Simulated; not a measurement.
Values are calculated unless marked as measured or tabulated.
Polarisability of neutral thorium, [Rn] 6d2 7s2, at imaginary frequency. Code: a radial shooting solver on a logarithmic mesh with Libxc functionals. Model: scalar-relativistic Kohn-Sham, LDA (Slater exchange, VWN5 correlation), spin-polarised, spherical densities, finite nucleus; open shells are filled with parallel spins first (spin-orbit coupling, left out, can overturn this in heavy ions); Fermi nuclear charge, rms radius 5.7848 fm. Response by self-consistent Sternheimer equations with the Hartree and adiabatic LDA kernel, the relativistic mass of each level held fixed and spin-orbit coupling left out.

| w (hartree) | alpha1(iw) (bohr^3) |
|---|---|
| 0.00266 | 142.8 |
| 0.0143 | 141.5 |
| 0.0360 | 134.4 |
| 0.0697 | 116.6 |
| 0.118 | 89.61 |
| 0.186 | 61.95 |
| 0.280 | 40.25 |
| 0.413 | 25.51 |
| 0.605 | 15.97 |
| 0.892 | 9.755 |
| 1.35 | 5.638 |
| 2.12 | 2.989 |
| 3.59 | 1.394 |
| 6.94 | 0.5078 |
| 17.5 | 0.1137 |

Static values: alpha1 = 142.9 bohr^3 (21.17 angstrom^3; uncoupled 197.3). C6 = 2565, triple-dipole C9 = 256200 atomic units. One-pole (London) frequency 4 C6 / (3 alpha1^2) = 0.168 hartree, against 0.130 for minus the highest occupied eigenvalue. Recommended static value: 217 bohr^3 (Schwerdtfeger and Nagle, 2023 table).

Time and hardware: the calculation behind this needed 4.3 s on one thread (processor not recorded).
